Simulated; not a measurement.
Consider the redistribution: `[NH2][Mo]([NH2])(=[O])=[O]` + `CC[O][InH2]` → `[CH3][Mo]([NH2])(=[O])=[O]` + `NC[O][InH2]`.

Gas-phase electronic energies from the program, PBE0-D4/def2-TZVP geometries. CCSD(T)/CBS adds triple-zeta CCSD(T) − MP2 to the extrapolated MP2 energy (def2 sets, frozen cores). Functionals use def2-TZVPP. Elements past krypton have def2 core potentials. For In, Mo outer-core shells are correlated without core-valence functions, which leaves a few kJ/mol of doubt a bond. Each species was taken in one conformer, which may not be the lowest.

```tsv
level	ΔE (kcal/mol)
B2PLYP	16.5
HF/CBS(def2)	15.7
```

(1) What does CCSD(T)/CBS give? (Estimate.)

Largest T1 diagnostic among the species: 0.025, so the coupled-cluster value is less sure than usual.

Answers

(1) The calculation gave: +16.0 kcal/mol. The listed levels differ from it by 0.5, -0.3 kcal/mol.

CCSD(T)/CBS has its own doubt, a few kJ/mol and more with outer-core shells, so smaller differences from it don't rank the levels.

Wall-clock times of runs on species here: CCSD(T)/def2-TZVPP single point (4 runs), 32 s to 3.2 min each. They ran on 2 to 4 threads of various AMD EPYC, Arm Neoverse and Intel Xeon processors (where recorded), plus one NVIDIA H100 GPU for one of the runs. Some shared hosts and GPUs; development build.
